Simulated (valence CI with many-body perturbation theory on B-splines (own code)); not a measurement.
## Level structure of At⁵³⁺

Level of theory: relativistic CI+MBPT: four valence electrons over a frozen Dirac-Fock core [Ar] 3d10, a basis of 11 s, 11 p, 9 d, 7 f, 5 g, 2 h, 1 i functions for each j, with the one-electron correlation potential Σ1, the two-electron term Σ2, the three-electron term Σ3, Breit, model QED; selected CI, second order for the rest (own B-spline code, finite nucleus).

The last digits are not significant, and no measured levels were compared; by estimate large intervals hold to a few tenths of a per cent, small ones and those within an open d or f shell to about a per cent.

Levels 46 to 72 of 72, with energies above the lowest level, (4s^2 4p1/2^2) J=0. "Leading %" is the weight of the configuration and term that name the level; weights of strongly mixed levels are sums over their largest components and can fall short. In the jj column 3d3/2^4 stands for four electrons in 3d with j = 3/2. Lifetimes count E1, E2, E3, M1 and M2 decay at the calculated energies, and are blank where another channel may lead or the interval is too uncertain; long ones can be off by a factor of two.

```csv
No.,Configuration,Term,J,E (Ry),Leading %,g,Second component,Lifetime,Leading jj
46,4s 4p2 4d,3G,3,54.053,44,0.948,20 % 4s 4p2 4d 1F,419 fs,4s 4p1/2 4p3/2 4d3/2 (95 %)
47,4s 4p3,3P°,2,54.210,50,1.443,16 % 4s 4p3 5S°,556 fs,4s 4p3/2^3 (96 %)
48,4s 4p2 4d,5D,4,54.674,48,1.390,34 % 4s 4p2 4d 5F,98.8 ps,4s 4p1/2 4p3/2 4d5/2 (99 %)
49,4s 4p2 4d,3D,1,54.997,48,0.961,17 % 4s 4p2 4d 3P,213 fs,4s 4p1/2 4p3/2 4d3/2 (89 %)
50,4s 4p2 4d,3P,0,55.347,74,,12 % 4s 4p2 4d 1S,226 fs,4s 4p1/2 4p3/2 4d3/2 (84 %)
51,4s 4p2 4d,3F,2,55.401,35,0.979,17 % 4s 4p2 4d 1D,190 fs,4s 4p1/2 4p3/2 4d3/2 (87 %)
52,4s 4p3,1P°,1,55.566,37,1.189,24 % 4s 4p3 3S°,263 fs,4s 4p3/2^3 (97 %)
53,4s 4p2 4d,3G,5,55.588,60,1.272,40 % 4s 4p2 4d 5F,43.5 ps,4s 4p1/2 4p3/2 4d5/2 (98 %)
54,4s 4p2 4d,3P,2,55.666,37,1.381,17 % 4s 4p2 4d 5D,1.46 ps,4s 4p1/2 4p3/2 4d5/2 (96 %)
55,4s 4p2 4d,3F,3,56.176,42,1.250,14 % 4s 4p2 4d 5D,1.31 ps,4s 4p1/2 4p3/2 4d5/2 (94 %)
56,4s 4p2 4d,3D,3,56.583,60,1.298,14 % 4s 4p2 4d 3F,930 fs,4s 4p1/2 4p3/2 4d5/2 (94 %)
57,4s 4p2 4d,3P,1,56.593,42,1.172,25 % 4s 4p2 4d 3D,1.03 ps,4s 4p1/2 4p3/2 4d5/2 (85 %)
58,4s 4p2 4d,1G,4,56.782,44,1.153,33 % 4s 4p2 4d 3F,1.78 ps,4s 4p1/2 4p3/2 4d5/2 (92 %)
59,4s 4p2 4d,1D,2,56.805,36,1.110,14 % 4s 4p2 4d 3F,1.15 ps,4s 4p1/2 4p3/2 4d5/2 (89 %)
60,4s 4p2 4d,3D,3,57.240,41,1.233,26 % 4s 4p2 4d 3F,473 fs,4s 4p1/2 4p3/2 4d5/2 (96 %)
61,4s 4p2 4d,3F,4,57.358,51,1.163,32 % 4s 4p2 4d 3G,643 fs,4s 4p1/2 4p3/2 4d5/2 (93 %)
62,4s 4p2 4f,3F°,2,57.412,42,0.634,35 % 4s 4p2 4f 5G°,1.69 ps,4s 4p1/2^2 4f5/2 (98 %)
63,4s 4p2 4d,3D,1,57.437,42,0.889,26 % 4s 4p2 4d 1P,870 fs,4s 4p1/2 4p3/2 4d5/2 (95 %)
64,4s 4p2 4f,3F°,3,57.474,28,1.068,15 % 4s 4p2 4f 5G°,2.39 ps,4s 4p1/2^2 4f5/2 (95 %)
65,4s 4p2 4d,3P,1,57.969,30,1.357,29 % 4s 4p2 4d 3S,701 fs,4s 4p1/2 4p3/2 4d5/2 (96 %)
66,4s 4p2 4d,3P,0,58.037,47,,42 % 4s 4p2 4d 1S,756 fs,4s 4p1/2 4p3/2 4d5/2 (89 %)
67,4s 4p2 4d,3D,2,58.077,43,1.163,23 % 4s 4p2 4d 1D,526 fs,4s 4p1/2 4p3/2 4d5/2 (94 %)
68,4s 4p2 4d,1F,3,58.196,43,1.061,17 % 4s 4p2 4d 3F,451 fs,4s 4p1/2 4p3/2 4d5/2 (93 %)
69,4s 4p2 4d,3P,2,58.392,41,1.172,17 % 4s 4p2 4d 3F,362 fs,4s 4p1/2 4p3/2 4d5/2 (92 %)
70,4s 4p2 4f,3F°,4,58.449,37,1.261,19 % 4s 4p2 4f 5D°,3.32 ps,4s 4p1/2^2 4f7/2 (98 %)
71,4s 4p2 4f,3G°,3,58.726,26,1.006,21 % 4s 4p2 4f 1F°,2.97 ps,4s 4p1/2^2 4f7/2 (95 %)
72,4s2 4d2,3F,2,59.539,64,0.792,21 % 4s2 4d2 1D,151 fs,4s^2 4d3/2^2 (89 %)
```

Time and hardware: the calculation behind this needed 5.5 min on one thread of Intel Xeon Platinum 8259CL (Skylake/Cascade Lake). The host was shared, so the time is rough.
